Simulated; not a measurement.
Species: Hg. Configuration: [Hg]. Calculated with a radial shooting solver on a logarithmic mesh with Libxc functionals: Dirac Kohn-Sham, BLYP, spin-unpolarised, spherical densities, point nucleus.

Radial electron density D(r) = 4 pi r^2 rho(r):

r (bohr)  D(r) (e/bohr)
0.001012          11.57
0.001393          18.30
0.001903          27.96
0.002621          41.88
0.003609          60.07
0.004971          81.23
0.006845          101.5
0.009427          114.6
0.01288           115.3
0.01774           106.5
0.02442           104.1
0.03363           123.2
0.04632           147.4
0.06379           139.7
0.08784           117.8
0.12              132.2
0.1653            131.1
0.2276            84.29
0.3134            85.66
0.4316            83.44
0.5944            42.38
0.812             24.66
1.118             17.66
1.54              9.014
2.121             3.773
2.921             1.359
4.022            0.3469
5.495           0.05222
7.567          0.003209

D(r) has 4 maxima, at r = 0.0112, 0.0510, 0.142, 0.368 bohr, and minima at 0.0220, 0.0914, 0.261 bohr, inside which lie 2.03, 11.08, 30.06 electrons.

Run time: the run behind this took 0.26 s of wall time on one thread (processor not recorded).
